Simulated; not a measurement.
Effect of the nuclear size on the lawrencium ion Lr+, [Rn] 5f14 7s2. Calculated with a radial shooting solver on a logarithmic mesh with Libxc functionals: Dirac Kohn-Sham, LDA (Slater exchange, Perdew-Wang correlation), spin-unpolarised, spherical densities, finite nucleus; Fermi nuclear charge, rms radius 5.95 fm. The rms radius is varied about that value; shifts are against it.

| rms radius (fm) | total energy shift (eV) | density at nucleus (e/bohr^3) | 1s1/2 shift (meV) | 2s1/2 shift (meV) | 5p1/2 shift (meV) | 6s1/2 shift (meV) | 6p1/2 shift (meV) | 7s1/2 shift (meV) | 7p1/2 (empty) shift (meV) |
|---|---|---|---|---|---|---|---|---|---|
| 5.3281 | -212 | 1.7e+07 | -78700 | -15000 | -29.4 | -53.8 | -1.13 | -4.15 | 1.39 |
| 5.6194 | -113 | 1.634e+07 | -41900 | -8000 | -15.7 | -28.6 | -0.604 | -2.21 | 0.740 |
| 5.9465 | 0 | 1.567e+07 | 0.000 | 0.000 | 0.000 | 0.000 | 0.000 | 0.000 | 0.000 |
| 6.5293 | 205 | 1.461e+07 | 76200 | 14500 | 28.7 | 52.0 | 1.12 | 4.01 | -1.34 |
| 7.005 | 376 | 1.386e+07 | 140000 | 26600 | 52.7 | 95.2 | 2.08 | 7.35 | -2.46 |

Slopes of the eigenvalues against <r^2> in GHz/fm^2, as finite differences over the two radii next to the reference (eigenvalue slopes, not the field-shift constants of lines): 1s1/2 2580000, 2s1/2 493000, 5p1/2 970, 6s1/2 1760, 6p1/2 37.7, 7s1/2 136, 7p1/2 (empty) -45.5.

Cost: 5 timed runs behind this needed 0.28 s of wall time each, on one thread (processor not recorded).
